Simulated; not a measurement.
Species: the nickel ion Ni2+. Configuration: [Ar] 3d8 (the NIST ground configuration).

Calculated with a radial shooting solver on a logarithmic mesh with Libxc functionals: non-relativistic Kohn-Sham, PBEsol, spin-polarised, spherical densities, point nucleus; open shells are filled with parallel spins first.

Energy parts (eV):
part                      energy
total                 -40974.559
kinetic                40941.536
electron-nucleus      -97338.331
Hartree                17082.633
exchange-correlation   -1660.396

Orbitals (lengths in bohr, moments of r in powers of bohr):
[
 {"orbital": "1s up", "occ.": "1", "eigenvalue (eV)": "-8133.989", "<r^4>": "0.00004149", "<r>": "0.05487"},
 {"orbital": "1s down", "occ.": "1", "eigenvalue (eV)": "-8133.987", "<r^4>": "0.00004149", "<r>": "0.05487"},
 {"orbital": "2s up", "occ.": "1", "eigenvalue (eV)": "-981.4599", "<r^4>": "0.009207", "<r>": "0.2486"},
 {"orbital": "2s down", "occ.": "1", "eigenvalue (eV)": "-980.2772", "<r^4>": "0.009177", "<r>": "0.2484"},
 {"orbital": "2p up", "occ.": "3", "eigenvalue (eV)": "-859.4596", "<r^4>": "0.006711", "<r>": "0.2168"},
 {"orbital": "2p down", "occ.": "3", "eigenvalue (eV)": "-858.5803", "<r^4>": "0.006682", "<r>": "0.2166"},
 {"orbital": "3s up", "occ.": "1", "eigenvalue (eV)": "-128.2578", "<r^4>": "0.6891", "<r>": "0.7506"},
 {"orbital": "3s down", "occ.": "1", "eigenvalue (eV)": "-126.0170", "<r^4>": "0.6961", "<r>": "0.7520"},
 {"orbital": "3p up", "occ.": "3", "eigenvalue (eV)": "-91.0670", "<r^4>": "0.9201", "<r>": "0.7826"},
 {"orbital": "3p down", "occ.": "3", "eigenvalue (eV)": "-88.8582", "<r^4>": "0.9366", "<r>": "0.7851"},
 {"orbital": "3d up", "occ.": "5", "eigenvalue (eV)": "-29.4521", "<r^4>": "3.567", "<r>": "0.9543"},
 {"orbital": "3d down", "occ.": "3", "eigenvalue (eV)": "-27.3934", "<r^4>": "4.046", "<r>": "0.9750"},
 {"orbital": "4s up", "occ.": "0", "eigenvalue (eV)": "-21.3896", "<r^4>": "61.95", "<r>": "2.356"},
 {"orbital": "4s down", "occ.": "0", "eigenvalue (eV)": "-20.7402", "<r^4>": "66.31", "<r>": "2.395"},
 {"orbital": "4p up", "occ.": "0", "eigenvalue (eV)": "-14.9043", "<r^4>": "131.8", "<r>": "2.824"},
 {"orbital": "4p down", "occ.": "0", "eigenvalue (eV)": "-14.4506", "<r^4>": "142.9", "<r>": "2.882"}
]

The highest occupied level is 3d down at -27.393 eV. Spin moment in Bohr magnetons: 2.

Run on one thread of a shared host, so times are rough (Arm Neoverse V2): 0.14 s of CPU time, 0.14 s wall, 16 iterations on 2486 mesh points.
